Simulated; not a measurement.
Born–Oppenheimer molecular dynamics of Cl$_{4}$FHSi (7 atoms, charge 0, multiplicity 1). It starts at the highest image of a converged band, a first-order saddle point between two minima.

Level of theory: RKS PBE0/def2-SVP.

```yaml
ensemble: NVE (velocity Verlet)
time_step: 0.5 fs
steps_asked: 200
starting_velocities_drawn_for: 300 K
seed: 2536
```

First frame:

```xyz
7
Properties=species:S:1:pos:R:3
Si -0.257 0.035 -0.063
F -0.067 -0.662 1.618
Cl 1.748 0.488 -0.025
Cl -0.880 1.454 -1.432
Cl -0.728 -1.757 -0.912
Cl -2.165 0.653 1.306
H -1.121 -0.210 1.936
```

Q: What does the run give?

A: The run went to its last step.

```
steps done                                               : 200
time covered                                             : 100 fs
mean temperature over the second half                    : 1377 K
spread of the potential energy over the second half      : 20.6 meV per atom
mean potential energy of the second half above the start : -99.4 meV per atom
```

The conserved energy stayed within 0.071 meV per atom of its start (net change -0.015 meV per atom), so the integration is sound. The kinetic energy rose, since the run started high on the potential surface and went downhill. It ends in pieces (Cl4Si + FH), so much of that is their flight and rotation, not heat. A run of 0.1 ps of so small a system gives no equilibrium averages. The orbitals stay closed-shell, which can raise the energy where a bond breaks towards radicals; this wasn't checked here.

Q: What happens to the structure?

A: Between its relaxed ends the band would form Si1–Cl6, F2–H7 and break Si1–F2, Cl6–H7. These pairs go: Si1–Cl6 2.43 → 2.02 Å, F2–H7 1.19 → 0.90 Å, Si1–F2 1.83 → 3.63 Å, Cl6–H7 1.49 → 3.09 Å. In the last frame they stand as after the step (other bonds may differ from the relaxed reactants and products). It ends as Cl4Si + FH. Pairs count as bonded within 1.25 times the sum of covalent radii (0.12 Å more for H–H). This is one draw of velocities; another would differ in detail.

Q: How do temperature and energy run in time?

A: 
| time (fs) | T (K) | potential energy less start (eV) | conserved less start (meV/atom) |
| --- | --- | --- | --- |
| 0 | 300 | 0.000 | 0.00 |
| 8 | 196 | 0.067 | 0.02 |
| 16 | 253 | 0.030 | 0.00 |
| 24 | 341 | -0.026 | 0.01 |
| 32 | 445 | -0.094 | 0.03 |
| 40 | 618 | -0.206 | -0.02 |
| 48 | 825 | -0.339 | -0.04 |
| 56 | 1049 | -0.484 | -0.03 |
| 64 | 1268 | -0.626 | -0.02 |
| 72 | 1399 | -0.711 | -0.01 |
| 80 | 1539 | -0.801 | -0.01 |
| 88 | 1601 | -0.841 | 0.00 |
| 96 | 1551 | -0.809 | 0.00 |

The run took 6.8 min on 2 threads of Intel(R) Xeon(R) 6975P-C (Granite Rapids) (shared host), peak memory 0.3 GiB.
